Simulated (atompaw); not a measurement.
**nitrogen: PAW (atompaw) pseudisation with PBE, scalar-relativistic reference atom.**

atompaw 4.2.0.5 input, output lines left out:

```
N 7
GGA-PBE scalarrelativistic loggrid 1500 logderivrange -3 5 201
2 2 0 0 0 0
2 0 1.75
2 1 3.25
0 0 0
c
v
v
1
2.90 2.35 2.70 2.25
y
-1.05
n
y
0.25
n
custom rrkj gramschmidtortho sinc
bessel
0.85
0.85
2.90
2.90
```

All-electron outer shells of the reference configuration (PBE, scalar-relativistic, ld1.x):

```csv
shell,level (eV),outermost node (bohr),outermost maximum (bohr)
1s,-384.93,–,0.15
2s,-18.70,0.32,1.02
2p,-7.20,–,0.98
```

What the tests gave:

```
Cutoffs needed                                           : 40 Ry and 55 Ry (the cutoffs (Ry, on a coarse ladder) from which the occupation-weighted sum of valence levels, in a spherical-Bessel basis at the reference potential, stays within 10 and 1 mRy of its value at 400 Ry)
Ghost test                                               : no extra level below or beside the all-electron valence levels (s, p, d, f tested) (spherical-Bessel basis up to 400 Ry, 20 bohr box)
Lowest eigenvalue of the overlap operator                : 0.13 (p channel)
Overlap eigenvalues printed by atompaw (projector basis) : 0.0795, 0.0983, 1.77, 5.57
Share of each valence orbital outside the PAW sphere     : 2s 2 %, 2p 7 %
```

Generation and tests took about 1.3 s on one core of a shared server CPU.
